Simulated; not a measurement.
Program: an electronic-structure code. Geometries: PBE0-D4/def2-TZVP. ΔE: electronic, gas phase. CCSD(T)/CBS is the MP2 limit (def2-TZVPP, def2-QZVPP) plus CCSD(T) − MP2 in def2-TZVPP, frozen cores. Functionals use def2-TZVPP. HSE06 is defined as in plane-wave codes. For Ge outer-core shells are correlated without core-valence functions, which leaves a few kJ/mol of doubt a bond. Scalar relativity is left out up to krypton.

`[CH3][GeH]([Cl])[Cl]` + `B1C=CC1` → `[CH3][GeH2][Cl]` + `ClC1=CCB1`  (redistribution)

Question: Is it downhill or uphill in electronic energy at CCSD(T)/CBS, and by how much? (An estimate is asked.)

Answer: Computed: Uphill: ΔE = +135.7 kJ/mol.

Question: What do these levels give: HSE06-D4, ωB97M-V, PBE0, LC-ωPBE, SCS-MP2/def2-TZVPP, HF/def2-QZVPP? (An estimate is asked.)

Answer: Computed: HSE06-D4 130.6, ωB97M-V 136.5, PBE0 129.9, LC-ωPBE 130.9, SCS-MP2/def2-TZVPP 135.6, HF/def2-QZVPP 147.6 kJ/mol.

Question: What do rigid-rotor, harmonic-oscillator terms from PBE0-D4/def2-TZVP frequencies (298.15 K, 1 bar) make of the CCSD(T)/CBS value? (Estimate.)

Answer: The calculation gave: ΔZPE = -6.7 kJ/mol, ΔH = +128.4 kJ/mol, ΔS = -1 J/(mol·K), ΔG = +128.7 kJ/mol.

Largest T1 diagnostic among the species: 0.011.

From PBE to PBE0 (25 % exact exchange), in def2-TZVPP and without D4, ΔE moves by +6.8 kJ/mol. Leaving LDA and LC-ωPBE aside and taking each functional with its dispersion term where it has one, the values, not all of them listed here, spread over 17.8 kJ/mol, from revPBE-D4 to BHLYP-D4. LDA lies −5.6 kJ/mol from PBE without D4. At CCSD(T), def2-SVP lies −3.4 kJ/mol from the extrapolated value and def2-TZVPP −1.1 kJ/mol.

Wall times of runs on species here (8 to 9 atoms): revPBE-D4/def2-TZVPP single point (4 runs), 0.65 to 3.4 s each on 2 to 4 threads; LC-wPBE/def2-TZVPP single point (2 runs), 3 to 3.8 s each on 2 threads; wB97M-V/def2-TZVPP single point (4 runs), 3.4 to 17 s each on 2 to 4 threads; PBE0-D4/def2-TZVP vibrational analysis (4 runs), 40 s to 3.2 min each on 2 to 4 threads. They ran on AMD EPYC 9R45 or Arm Neoverse V1 (where recorded). Some hosts were shared with other jobs. The program was a development build.
